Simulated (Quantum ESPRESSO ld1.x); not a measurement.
All-electron atom: the radium ion Ra35+ in [Kr] 4d10 4f7 (the NIST ground configuration). Method: Dirac Kohn-Sham, revPBE, spin-unpolarised, spherical densities, point nucleus; open shells are shared between the two j in proportion to 2j + 1; computed with ld1.x of Quantum ESPRESSO 7.5.

Normalised radial functions P(r) = r R(r) (large component), r in bohr:

```
   r/bohr * 3d5/2, o 4s1/2, + 4f5/2 (the largest magnitude, 2.68, reaches the edge; | marks zero, & curves that meet)
 0.001909                             &   o
 0.002446                             &    o
 0.003109                             &    o
 0.003953                             &    o
 0.005025                             &     o
 0.006439                             &     o
 0.008186                             &    o
  0.01041                             &   o
  0.01323                             +*o
  0.01695                             &*
  0.02155                          o  + *
   0.0274                       o     +   *
  0.03483                     o       +     *
  0.04463                     o       |+        *
  0.05674                        o    |+             *
  0.07213                             |o+                 *
  0.09169                             |   +    o               *
   0.1175                             |      +     o             *
   0.1494                             |        o +              *
   0.1899                           o |              +    *
   0.2414               o             |            *    +
   0.3093        o                    |     *           +
   0.3932           o                 | *             +
   0.4999                   o         *          +
   0.6355                         o   *     +
   0.8144                            o* +
    1.035                             &
```

3d5/2: eigenvalue -4303.8 eV, 0 radial nodes, <r> = 0.148 bohr, 90 % of the charge inside 0.228 bohr. 4s1/2: eigenvalue -2326.4 eV, 3 radial nodes at r = 0.0167, 0.0688, 0.184 bohr, <r> = 0.332 bohr, 90 % of the charge inside 0.474 bohr. 4f5/2: eigenvalue -1429.3 eV, 0 radial nodes, <r> = 0.338 bohr, 90 % of the charge inside 0.511 bohr.

Cost: the run behind this took 0.93 s (wall time) on one thread (processor not recorded).
